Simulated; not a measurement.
Values are calculated unless marked as measured or tabulated.
Effect of the nuclear size on neutral copernicium, [Rn] 5f14 6d10 7s2. Code: a radial shooting solver on a logarithmic mesh with Libxc functionals. Model: Dirac Kohn-Sham, LDA (Slater exchange, Perdew-Wang correlation), spin-unpolarised, spherical densities, finite nucleus; Fermi nuclear charge, rms radius 6.07 fm. The rms radius is varied about that value; shifts are against it.

rms radius (fm)  total energy shift (eV)  density at nucleus (e/bohr^3)  1s1/2 shift (meV)  2s1/2 shift (meV)  6s1/2 shift (meV)  6p1/2 shift (meV)  7s1/2 shift (meV)  6d5/2 shift (meV)  7p1/2 (empty) shift (meV)
4.9848                              -905                       4.18e+07            -322000             -68700               -343              -44.6              -34.1               13.7                       1.53
5.5919                              -401                      3.758e+07            -143000             -30400               -152              -19.8              -15.1               6.06                      0.673
6.0716                                 0                      3.482e+07              0.000              0.000              0.000              0.000              0.000              0.000                      0.000
6.6484                               486                        3.2e+07             173000              36800                183               24.2               18.2              -7.34                     -0.809
7.1523                               913                       2.99e+07             325000              69100                344               45.5               34.2              -13.8                      -1.51

Slopes of the eigenvalues against <r^2> in GHz/fm^2, as finite differences over the two radii next to the reference (eigenvalue slopes, not the field-shift constants of lines): 1s1/2 5910000, 2s1/2 1260000, 6s1/2 6270, 6p1/2 822, 7s1/2 623, 6d5/2 -251, 7p1/2 (empty) -27.7.

Timing: 5 timed runs behind this took 0.21 s of wall time each, on one thread (processor not recorded).
